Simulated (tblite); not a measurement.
Computed with GFN2-xTB (tblite): harmonic, unscaled wavenumbers at the GFN2-xTB geometry, gas phase. The method is semi-empirical: single wavenumbers can be off by several per cent or more. Modes of hydrogen on boron and silicon can be 10 to 20 % off. One conformer each. Open shells enter through the occupations alone, without spin polarisation, and single modes of such species can be off by tens of per cent. Thermal functions are those of the rigid rotor and harmonic oscillator, without mixing of conformers.

Problem. Order these by their zero-point energy, highest first (kJ/mol).
A. `C#C[SiH2]/C(F)=C\C=O`
B. `C#C[Si@@H]1[C@H](C=O)[C@@H]1F`
C. `CB(C)[C@H]1C[SiH2]N[SiH2]1`
D. `CS[C@H]1[C@@H]2[CH][C@@H]21` [radical]
E. `ClC(Cl)([C@@H]1C[C@@]1(C=O)[SiH3])Cl`
F. `BCBC1=CC=CC=C1`
G. `C1NC[Si@@H](O)CC1`

Solution. C (446.4), G (392.9), F (386.8), E (266.2), D (260.1), B (211.1), A (202.3).

| SMILES | atoms | mass (u) | symmetry number | modes under 300 cm⁻¹ | ZPE (kJ/mol) | S translation (J/(mol K)) | S rotation | S vibration | S spin | S | Cp |
| --- | --- | --- | --- | --- | --- | --- | --- | --- | --- | --- | --- |
| CB(C)[C@H]1C[SiH2]N[SiH2]1 | 22 | 143.08 | 1 | 8 | 446.4 | 181.5 | 130.5 | 269.6 | 0.0 | 581.6 | 289.7 |
| O[Si@H]1CCCNC1 | 18 | 117.06 | 1 | 5 | 392.9 | 179.0 | 123.4 | 155.8 | 0.0 | 458.3 | 218.3 |
| BCBc1ccccc1 | 19 | 116.10 | 1 | 6 | 386.8 | 178.9 | 127.6 | 194.4 | 0.0 | 500.9 | 241.2 |
| O=C[C@@]1([SiH3])C[C@H]1C(Cl)(Cl)Cl | 17 | 215.93 | 1 | 11 | 266.2 | 186.6 | 137.6 | 276.0 | 0.0 | 600.3 | 260.4 |
| CS[C@H]1[C@@H]2[CH][C@@H]21 | 13 | 99.03 | 1 | 4 | 260.1 | 176.9 | 119.2 | 125.0 | 5.8 | 426.9 | 166.2 |
| C#C[Si@@H]1[C@H](C=O)[C@@H]1F | 13 | 128.01 | 1 | 7 | 211.1 | 180.1 | 128.1 | 178.3 | 0.0 | 486.5 | 194.0 |
| C#C[SiH2]/C(F)=C\C=O | 13 | 128.01 | 1 | 8 | 202.3 | 180.1 | 129.8 | 193.5 | 0.0 | 503.5 | 198.0 |

Entropies and Cp are for 500 K and 1 bar.

Time and hardware: 7 timed runs behind this (GFN2-xTB harmonic vibrations; inputs of 13 to 22 atoms) took 0.53 to 1.9 s of wall time each (median 0.69 s), on one thread of various Arm Neoverse processors. The hosts were shared, so the times are rough.
